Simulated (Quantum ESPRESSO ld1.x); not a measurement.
All-electron atom: Cm5+ in [Rn] 5f5.

Method: scalar-relativistic Kohn-Sham, LDA (Slater exchange, Perdew-Zunger correlation), spin-polarised, spherical densities, point nucleus; open shells are filled with parallel spins first; computed with ld1.x of Quantum ESPRESSO 7.5.

Energy parts (hartree):
| part | energy |
|---|---|
| total | -31205.647 |
| kinetic | 37479.959 |
| electron-nucleus | -79521.480 |
| Hartree | 11328.776 |
| exchange-correlation | -492.902 |

Orbitals (lengths in bohr, moments of r in powers of bohr; <r^-3> diverges for s and p1/2):
| orbital | occ. | eigenvalue (hartree) | <r^2> | <r^-3> |
|---|---|---|---|---|
| 1s down | 1 | -4738.85 | 0.0002311 | - |
| 1s up | 1 | -4738.85 | 0.0002311 | - |
| 2s up | 1 | -902.691 | 0.003434 | - |
| 2s down | 1 | -902.690 | 0.003434 | - |
| 2p up | 3 | -737.933 | 0.003150 | 57070 |
| 2p down | 3 | -737.932 | 0.003150 | 57070 |
| 3s up | 1 | -232.789 | 0.02202 | - |
| 3s down | 1 | -232.765 | 0.02202 | - |
| 3p up | 3 | -187.568 | 0.02406 | 14070 |
| 3p down | 3 | -187.542 | 0.02406 | 14080 |
| 3d up | 5 | -151.075 | 0.02011 | 1501 |
| 3d down | 5 | -151.054 | 0.02010 | 1501 |
| 4s up | 1 | -62.5029 | 0.1007 | - |
| 4s down | 1 | -62.4848 | 0.1007 | - |
| 4p up | 3 | -47.7670 | 0.1191 | 3789 |
| 4p down | 3 | -47.7503 | 0.1191 | 3789 |
| 4d up | 5 | -33.9027 | 0.1292 | 371.4 |
| 4d down | 5 | -33.8843 | 0.1292 | 371.4 |
| 4f up | 7 | -19.5269 | 0.1250 | 84.59 |
| 4f down | 7 | -19.5012 | 0.1249 | 84.60 |
| 5s up | 1 | -15.9968 | 0.4188 | - |
| 5s down | 1 | -15.9181 | 0.4173 | - |
| 5p up | 3 | -11.3250 | 0.5356 | 950.6 |
| 5p down | 3 | -11.2275 | 0.5336 | 957.0 |
| 5d up | 5 | -6.66368 | 0.7239 | 78.03 |
| 5d down | 5 | -6.55159 | 0.7220 | 78.59 |
| 6s up | 1 | -4.12425 | 1.870 | - |
| 6s down | 1 | -4.02678 | 1.896 | - |
| 6p up | 3 | -2.89812 | 2.682 | 183.2 |
| 6p down | 3 | -2.82593 | 2.741 | 176.5 |
| 5f up | 5 | -2.36597 | 1.419 | 10.04 |
| 5f down | 0 | -2.25583 | 1.458 | 9.910 |

The highest occupied level is 5f up at -64.381 eV. Spin moment in Bohr magnetons: 5. The density falls to 0.001 e/bohr^3 at r = 3.16 bohr. Summed over all electrons, <r^2> = 42.78 bohr^2, which gives a Langevin (diamagnetic) susceptibility term of -33.9 x 10^-6 cm^3/mol.

Run time: the calculation behind this took 2.5 s of wall time on one thread (processor not recorded).
